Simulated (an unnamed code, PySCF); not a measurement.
C3H5FOSi, SMILES C#C[Si@H](O)CF. Atoms are numbered in the order given.

```xyz
11

C      2.5291     0.6565    -0.8558
C      1.3410     0.5463    -0.6147
Si    -0.4495     0.3807    -0.2436
O     -0.9916     1.6692     0.6581
C     -0.7560    -1.1298     0.8449
F     -0.4431    -2.2758     0.1426
H      3.5795     0.7486    -1.0702
H     -1.1696     0.2491    -1.5409
H     -0.7464     2.5509     0.3632
H     -1.8140    -1.1692     1.1606
H     -0.1409    -1.0796     1.7605
```

Coordinates come from a PBE0-D3(BJ)/def2-SVP optimisation. The structure was generated by enumeration; whether it is a known compound was not checked. Other conformers were not sampled.

Two levels are set side by side: PBE-D3(BJ)/def2-SVP (unnamed code) and PBE0-D3(BJ)/def2-SVP (unnamed code). Each level has its own optimised geometry; the coordinates shown are those of the second. Frequencies come from the Hessian of PySCF at each geometry. Differences are taken from unrounded values.

```csv
quantity,PBE0-D3(BJ)
mean bond length (Å),1.372
bond C1–C2 (Å),1.217
bond C2–Si3 (Å),1.836
bond Si3–O4 (Å),1.664
bond Si3–C5 (Å),1.887
bond C5–F6 (Å),1.380
bond C1–H7 (Å),1.076
bond Si3–H8 (Å),1.490
bond O4–H9 (Å),0.961
bond C5–H10 (Å),1.105
bond C5–H11 (Å),1.104
highest harmonic wavenumber (cm⁻¹),3936
mean harmonic wavenumber (cm⁻¹),1179
zero-point energy (kcal/mol),45.50
```

Question: What does PBE-D3(BJ) give, and how far is it from PBE0-D3(BJ)? (The exact figures need the calculation; the answer reports its results.)

Answer: 
| quantity | PBE-D3(BJ) | PBE-D3(BJ) minus PBE0-D3(BJ) |
|---|---|---|
| mean bond length (Å) | 1.383 | 0.011 |
| bond C1–C2 (Å) | 1.229 | 0.012 |
| bond C2–Si3 (Å) | 1.841 | 0.004 |
| bond Si3–O4 (Å) | 1.681 | 0.018 |
| bond Si3–C5 (Å) | 1.900 | 0.013 |
| bond C5–F6 (Å) | 1.395 | 0.015 |
| bond C1–H7 (Å) | 1.083 | 0.007 |
| bond Si3–H8 (Å) | 1.501 | 0.012 |
| bond O4–H9 (Å) | 0.973 | 0.011 |
| bond C5–H10 (Å) | 1.114 | 0.010 |
| bond C5–H11 (Å) | 1.114 | 0.009 |
| highest harmonic wavenumber (cm⁻¹) | 3767 | -170 |
| mean harmonic wavenumber (cm⁻¹) | 1135 | -44 |
| zero-point energy (kcal/mol) | 43.80 | -1.70 |

Exact exchange shortens and stiffens bonds; PBE has none. Differences between two approximate levels are no errors against the true value.
